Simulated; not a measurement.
Cost and result for the atomization energy of C₂H₃ClFNSi, SMILES `C[Si](F)(Cl)C#N` (9 atoms, 8 bonds).

```xyz
9

C     0.6510    0.8701    0.6609
Si   -0.4551   -0.4943    0.1383
F    -0.1219   -1.8345    0.9128
Cl   -2.4144   -0.0595    0.4158
C    -0.2326   -0.8730   -1.6544
N    -0.0645   -1.0642   -2.7772
H     1.6946    0.5947    0.4916
H     0.4316    1.7747    0.0898
H     0.5112    1.0860    1.7223
```

Total charge 0; spin multiplicity 1. All single points use the PBE0-D4/def2-TZVP geometry. Program: an electronic-structure code. Hardware: A = 2 threads of an AMD EPYC 7R13 on a shared host; B = 2 threads of an AMD EPYC 7R13 on a shared host and a share of an NVIDIA H100 80 GB. Times are those of one run each, without the atoms' runs, and a repeat can differ threefold. Electronic energies, without spin–orbit coupling; frozen cores. CCSD(T)/CBS adds CCSD(T) − MP2 in def2-TZVPP to the MP2 limit, and its time is that of the two runs behind it. T1 = 0.012. HSE06 is the plane-wave form, built on full-range PBE exchange.

CCSD(T)/CBS is a level of theory with its own doubt, some kJ/mol a heavy atom from the limit and from the frozen cores, so smaller differences don't rank the functionals.

```tsv
level	functions	wall time	atomization (kcal/mol)	difference from CCSD(T)/CBS	per bond
BLYP-D4/def2-TZVPP [A]	250	3.1 s	915.4	0.8	0.1
PBE-D4/def2-TZVPP (with forces) [A]	250	3.5 s	937.5	22.9	2.9
PBE0-D4/def2-TZVPP [A]	250	5.5 s	914.2	-0.4	-0.1
BHLYP-D4/def2-TZVPP [A]	250	5.5 s	877.9	-36.7	-4.6
HSE06-D4/def2-TZVPP [A]	250	5.5 s	914.8	0.2	0.0
CAM-B3LYP-D4/def2-TZVPP [A]	250	6 s	914.7	0.1	0.0
CCSD(T)/def2-TZVPP [B]	250	7 s	887.3	-27.3	-3.4
MP2/def2-QZVPP [B]	458	7 s	935.1	20.5	2.6
r2SCANh-D4/def2-TZVPP [A]	250	8.5 s	906.4	-8.2	-1.0
CCSD(T)/def2-SVP [A]	107	9 s	852.6	-62.0	-7.7
PBE-QIDH/def2-TZVPP [A]	250	9.5 s	908.6	-6.0	-0.7
CCSD(T)/CBS(def2)	–	14 s	914.6	0.0	0.0
ωB97M-V/def2-TZVPP (with forces) [A]	250	16 s	918.5	3.9	0.5
```

From PBE to PBE0 (25 % exact exchange), in def2-TZVPP and without D4, the atomization energy moves by −22.6 kcal/mol: exact exchange takes away binding that semilocal exchange gives to molecules. Leaving LDA and LC-ωPBE aside and taking each functional with its dispersion term where it has one, the values spread over 59.6 kcal/mol, from BHLYP-D4 to PBE-D4. LDA lies +113.3 kcal/mol from PBE without D4, its usual overbinding. In def2-TZVPP, CCSD(T) changes the Hartree–Fock value by +230.7 kcal/mol (the triples alone add +17.9 kcal/mol) and MP2 changes it by +262.2 kcal/mol; breaking electron pairs costs correlation energy, which Hartree–Fock lacks.
